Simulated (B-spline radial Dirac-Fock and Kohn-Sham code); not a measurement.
## What relativity does to the binding energies of Pa³⁺

System: protactinium as Pa³⁺ in the configuration 1s2 2s2 2p6 3s2 3p6 3d10 4s2 4p6 4d10 4f14 5s2 5p6 5d10 5f2 6s2 6p6.

Both columns are ΔSCF binding energies of the configuration average from an atomic code on a B-spline grid: non-relativistic Hartree-Fock with a point nucleus, and Dirac-Fock with a finite nucleus and the Coulomb interaction alone, averaged over the two j levels with weights 2j+1.

```csv
shell,Hartree-Fock (eV),Dirac-Fock (eV),shift (eV),shift (%)
1s,98807.7,113330.7,+14523.06,+14.70
2s,17245.2,21240.5,+3995.25,+23.17
2p,16652.2,18023.4,+1371.20,+8.23
3s,4398.3,5421.8,+1023.51,+23.27
3p,4109.7,4500.2,+390.48,+9.50
3d,3576.5,3545.2,-31.30,-0.88
4s,1151.6,1425.7,+274.13,+23.81
4p,1018.0,1116.3,+98.29,+9.65
4d,770.9,757.3,-13.55,-1.76
4f,427.7,390.4,-37.31,-8.72
5s,279.7,342.6,+62.89,+22.49
5p,226.3,244.1,+17.86,+7.89
5d,131.9,124.8,-7.12,-5.40
5f,34.83,28.06,-6.77,-19.44
6s,64.62,76.41,+11.80,+18.26
6p,47.31,49.61,+2.29,+4.85
```

Relativity binds 1s, 2s, 2p, 3s, 3p, 4s, 4p, 5s, 5p, 6s, 6p more strongly, among those listed most of all 4s in relative terms, and 3d, 4d, 4f, 5d, 5f more weakly, because the contracted s and p shells screen the nucleus better.

Values without a named source are computed, but for edge energies of neutral atoms, which are taken from tables.
